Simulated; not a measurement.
C₆H₁₄B, charge +1, singlet, at a GFN2-xTB geometry (a state made from the parent by changing its charge); CCSD/6-31G.

The program was given this input:
Input:
```yaml
crystal:
  periodic: [false, false, false]
  atoms:
    - {symbol: C, position_ang: [-2.32616295, -1.08860947, 0.55634532]}
    - {symbol: C, position_ang: [-1.34362970, -0.70306038, -0.43238568]}
    - {symbol: B, position_ang: [0.05146524, -0.22426820, -0.22094325]}
    - {symbol: C, position_ang: [0.35849703, 1.32689589, -0.03041121]}
    - {symbol: C, position_ang: [-0.80759632, 2.28514476, 0.15813104]}
    - {symbol: C, position_ang: [1.29928609, -1.21794760, -0.21644164]}
    - {symbol: C, position_ang: [2.67752649, -0.61603859, -0.00734129]}
    - {symbol: H, position_ang: [-1.94350072, -1.10742686, 1.57286319]}
    - {symbol: H, position_ang: [-3.18105641, -0.40227735, 0.49152355]}
    - {symbol: H, position_ang: [-2.77147817, -2.05409315, 0.29082265]}
    - {symbol: H, position_ang: [-1.71325019, -0.72706126, -1.45692747]}
    - {symbol: H, position_ang: [0.92898514, 1.61354039, -0.91999808]}
    - {symbol: H, position_ang: [1.05139283, 1.42536779, 0.80877176]}
    - {symbol: H, position_ang: [-1.47378036, 2.28506970, -0.70048760]}
    - {symbol: H, position_ang: [-0.41937976, 3.29461408, 0.28059690]}
    - {symbol: H, position_ang: [-1.38192065, 2.04476944, 1.04908082]}
    - {symbol: H, position_ang: [1.28050917, -1.75765258, -1.16725081]}
    - {symbol: H, position_ang: [1.10899677, -1.96940341, 0.55507275]}
    - {symbol: H, position_ang: [3.42028447, -1.41076326, -0.05522584]}
    - {symbol: H, position_ang: [2.76733441, -0.14169839, 0.96624108]}
    - {symbol: H, position_ang: [2.92201324, 0.11004846, -0.77774603]}
basis:
  gaussian:
    orbitals: 6-31G
total_charge: 1
magnetization: {spin_polarized: false}
correlation: {method: ccsd}
```

Output, abridged:

```
Functional definition: HF
1336 factors; integrals over basis functions are off by at most 1.9e-4 eV
mean field evaluation 1: about -7060.8265 eV, gradient 4.1e1 eV
mean field evaluation 2: about -7060.8162 eV, gradient 4.1e1 eV
mean field evaluation 4: about -7065.6372 eV, gradient 4.0e0 eV
mean field evaluation 8: about -7065.7033 eV, gradient 8.9e-5 eV
mean field evaluation 16: about -7065.6517 eV, gradient 4.0e0 eV
mean field -7065.70269367 eV, -259.6597846871 hartree, gradient 1.9e-6 eV, S^2 0.000000; 1 other end points of the search recorded, 0 dependent functions left out
7 core orbitals not correlated
reference -7065.70269367 eV, -259.6597846871 hartree; 20, 20 occupied and 64, 64 virtual orbitals, 1336 factors
second order -15.67063281 eV of doubles, -0.00000000 eV of singles
cycle   1  -17.15567425 eV  change    -1.5e0 eV  update   1.2e-1
cycle   2  -17.81324443 eV  change   -6.6e-1 eV  update   4.1e-2
cycle   3  -17.98832873 eV  change   -1.8e-1 eV  update   2.8e-2
cycle   4  -18.00734215 eV  change   -1.9e-2 eV  update   1.3e-2
cycle   5  -18.00005389 eV  change    7.3e-3 eV  update   7.2e-3
cycle   6  -17.99812018 eV  change    1.9e-3 eV  update   3.3e-3
cycle   7  -17.99819924 eV  change   -7.9e-5 eV  update   1.3e-3
cycle   8  -17.99829386 eV  change   -9.5e-5 eV  update   5.4e-4
cycle   9  -17.99857501 eV  change   -2.8e-4 eV  update   1.8e-4
cycle  10  -17.99865319 eV  change   -7.8e-5 eV  update   7.2e-5
cycle  11  -17.99867486 eV  change   -2.2e-5 eV  update   3.2e-5
cycle  12  -17.99869997 eV  change   -2.5e-5 eV  update   1.2e-5
Total energy: -7083.70139364 eV, -260.3212247109 hartree
```
